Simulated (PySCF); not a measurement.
Mean polarisability (bohr³) of eight silicon and germanium compounds: PBE beside CAM-B3LYP, computed with PySCF for isolated molecules in the bases named; differences from unrounded values. The eight are the first of their class met in an unordered collection, after screening for sound electronic states; none was chosen by its value. Each molecule has one DFT geometry for both levels.

| molecule | basis | CAM-B3LYP | PBE | difference |
|---|---|---|---|---|
| Si(H)(Br)(NH2)2 (BrH₅N₂Si), SMILES N[SiH](N)Br | def2-TZVP | 58.6 | 62.1 | 3.5 |
| GeHFBr2, SMILES [F][GeH]([Br])[Br] | def2-TZVP | 66.1 | 69.3 | 3.1 |
| C₃H₆OSi, SMILES O1C[SiH2]C=C1 | def2-TZVP | 61.4 | 64.1 | 2.7 |
| C₂H₇ClOSi₂, SMILES O[SiH2]/C(Cl)=C/[SiH3] | def2-TZVP | 91.7 | 97.2 | 5.4 |
| Si(Cl)(Br)(NH2)2 (BrClH4N2Si), SMILES Br[Si](N)(N)Cl | def2-TZVP | 67.6 | 71.5 | 3.8 |
| CH₇FOSi₂, SMILES [SiH2]([SiH2]O)CF | def2-TZVP | 70.9 | 75.2 | 4.3 |
| Si(H)(NCO)(OH)2 (CH₃NO₃Si), SMILES O=C=N[SiH](O)O | def2-TZVP | 49.0 | 52.1 | 3.1 |
| CH₄ClNOSi₂, SMILES Cl[Si@H]1N=CO[SiH2]1 | def2-TZVP | 81.8 | 86.8 | 5.0 |

PBE lies below CAM-B3LYP in 0 and above it in 8 of the eight; the mean signed difference is 3.9 and the largest 5.4 bohr³.
